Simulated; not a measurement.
Values are calculated unless marked as measured or tabulated.
Correlation energies from several functionals, in hartree. Species: Ag [Kr] 4d10 5s1; Tl3+ [Xe] 4f14 5d10; Gd3+ [Xe] 4f7. Code: a radial shooting solver on a logarithmic mesh with Libxc functionals. Model: non-relativistic Kohn-Sham, r2SCAN, spin-polarised, spherical densities, point nucleus; meta-GGA in the generalised Kohn-Sham scheme. Every spin shell is full or empty, so the densities are truly spherical. Functionals are evaluated on that one density, not self-consistently.

[
 {"functional": "PW92", "Ag": "-4.4423", "Tl3+": "-8.3088", "Gd3+": "-6.1722"},
 {"functional": "VWN5", "Ag": "-4.4620", "Tl3+": "-8.3429", "Gd3+": "-6.1986"},
 {"functional": "Wigner", "Ag": "-2.4911", "Tl3+": "-4.2513", "Gd3+": "-3.2262"},
 {"functional": "Chachiyo", "Ag": "-4.3820", "Tl3+": "-8.2200", "Gd3+": "-6.0901"},
 {"functional": "PBEsol", "Ag": "-2.8018", "Tl3+": "-5.4730", "Gd3+": "-3.9631"},
 {"functional": "LYP", "Ag": "-2.3648", "Tl3+": "-4.3066", "Gd3+": "-3.2241"},
 {"functional": "PW91", "Ag": "-2.6728", "Tl3+": "-5.2542", "Gd3+": "-3.7969"},
 {"functional": "AM05", "Ag": "-4.1342", "Tl3+": "-7.8371", "Gd3+": "-5.7854"},
 {"functional": "OP (B88)", "Ag": "-2.2949", "Tl3+": "-4.2404", "Gd3+": "-3.1519"},
 {"functional": "TPSS", "Ag": "-2.4759", "Tl3+": "-4.8956", "Gd3+": "-3.5223"},
 {"functional": "revTPSS", "Ag": "-2.5068", "Tl3+": "-4.9331", "Gd3+": "-3.5559"},
 {"functional": "r2SCAN", "Ag": "-2.4881", "Tl3+": "-4.9153", "Gd3+": "-3.5592"},
 {"functional": "B95", "Ag": "-2.9961", "Tl3+": "-6.0855", "Gd3+": "-4.3611"}
]

Timing: 3 timed runs behind this needed 0.2 to 0.21 s of wall time each, on one thread (processor not recorded).
